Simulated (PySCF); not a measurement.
SMILES [C](C=C)=C, doublet (PBE0/def2-SVP optimised geometry):

```
9

C      1.994     0.000     0.000
C      0.689     0.000     0.000
C     -0.664    -0.004    -0.004
C     -1.487     0.676     0.893
H      2.573    -0.744     0.565
H      2.572     0.744    -0.564
H     -1.143    -0.601    -0.793
H     -1.065     1.285     1.696
H     -2.573     0.611     0.807
```

Computed with PySCF with unrestricted PBE0/def2-TZVP.

What are the frontier orbital energies (α orbitals alone; a β orbital can be the lowest empty one) and the dipole moment?

HOMO-2 -9.16 eV, HOMO-1 -7.89 eV, HOMO -5.61 eV, LUMO 0.13 eV, LUMO+1 0.88 eV; dipole moment 0.11 D.

On the same geometry unrestricted PBE/def2-TZVP run with PySCF gives HOMO-2 -7.77 eV, HOMO-1 -6.73 eV, HOMO -4.43 eV, LUMO -0.90 eV, LUMO+1 -0.12 eV; dipole moment 0.16 D.

Meta-Löwdin charges at PBE0/def2-TZVP: C1 -0.30, C2 0.03, C3 -0.14, C4 -0.26, H5 0.14, H6 0.14, H7 0.14, H8 0.13, H9 0.13.
